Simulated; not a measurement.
Values are calculated unless marked as measured or tabulated.
Polarisability of neutral americium, [Rn] 5f7 7s2, at imaginary frequency. Code: a radial shooting solver on a logarithmic mesh with Libxc functionals. Model: scalar-relativistic Kohn-Sham, LB94 model potential, spin-unpolarised, spherical densities, finite nucleus; Fermi nuclear charge, rms radius 5.9048 fm. Response by self-consistent Sternheimer equations with the Hartree and adiabatic LDA kernel, the relativistic mass of each level held fixed and spin-orbit coupling left out.

w (hartree),alpha1(iw) (bohr^3)
0.00266,100.3
0.0143,99.53
0.0360,95.59
0.0697,84.93
0.118,66.91
0.186,46.73
0.280,30.39
0.413,19.50
0.605,12.72
0.892,8.328
1.35,5.233
2.12,2.986
3.59,1.454
6.94,0.5379
17.5,0.1186

Static values: alpha1 = 100.3 bohr^3 (14.86 angstrom^3; uncoupled 194.7). Recommended static value: 131 bohr^3 (Schwerdtfeger and Nagle, 2023 table).

Beside tabulated values, note that spin-unpolarised runs miss the spin-polarisation part of the exchange energy of open shells.

The calculation behind this needed 2.2 s on one thread (processor not recorded).
